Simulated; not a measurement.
The numbers below are computed, except where a source is named.
Cd2+, configuration [Kr] 4d10. Level of theory: scalar-relativistic Kohn-Sham, revPBE, spin-polarised, spherical densities, finite nucleus; Fermi nuclear charge, rms radius 4.6087 fm (a radial shooting solver on a logarithmic mesh with Libxc functionals).

Normalised radial functions P(r) = r R(r), r in bohr:

r              4p
0.001208   0.0012
0.001384   0.0015
0.001598   0.0019
0.001846   0.0025
0.002132   0.0032
0.002443   0.0040
0.002821   0.0052
0.003258   0.0067
0.003762   0.0087
0.00431    0.0110
0.004978   0.0142
0.005749   0.0183
0.006639   0.0235
0.007607   0.0297
0.008785   0.0379
0.01015    0.0483
0.01172    0.0612
0.01342    0.0762
0.0155     0.0955
0.0179     0.1187
0.02068    0.1464
0.02369    0.1767
0.02736    0.2130
0.0316     0.2529
0.03649    0.2951
0.04181    0.3348
0.04828    0.3731
0.05576    0.4026
0.06439    0.4169
0.07378    0.4099
0.0852     0.3734
0.0984     0.3009
0.1136     0.1890
0.1302     0.0492
0.1504    -0.1260
0.1736    -0.3111
0.2005    -0.4794
0.2298    -0.5936
0.2653    -0.6362
0.3064    -0.5735
0.3539    -0.3963
0.4055    -0.1351
0.4683     0.2068
0.5408     0.5631
0.6245     0.8739
0.7155     1.0779
0.8264     1.1678
0.9543     1.1263
1.102      0.9811
1.263      0.7892
1.458      0.5725
1.684      0.3776
1.945      0.2251
2.228      0.1248
2.574      0.0593
2.972      0.0247
3.432      0.0088
3.933      0.0028
4.542      0.0007
5.245      0.0001
6.057      0.0000
6.94       0.0000
8.015      0.0000

4p: eigenvalue -85.821 eV, 2 radial nodes at r = 0.136, 0.430 bohr, <r> = 0.960 bohr, 90 % of the charge inside 1.42 bohr.

Timing: the calculation behind this needed 0.42 s (wall time) on one thread (processor not recorded).
